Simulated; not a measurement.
Problem. Name a neutral molecule of C, F, N, Si and H with zero-point energy (PBE0-D4/def2-TZVP) between 187 and 203 kJ/mol and HOMO energy (B3LYP/def2-TZVPP) between -7.20 and -6.90 eV (PBE0-D4/def2-TZVP geometry).

Solution. `CN[SiH2]F` (196.9 kJ/mol, -7.13 eV). Other molecules can fit too; these were computed, each in one conformer that needn't be the lowest.

B3LYP here is the variant with VWN-RPA as its local correlation; programs differ in this.

Wall-clock time of a run on this molecule: PBE0-D4/def2-TZVP vibrational analysis, 3.2 min. It ran on 2 threads of AMD EPYC 7R13. Shared host; development build.
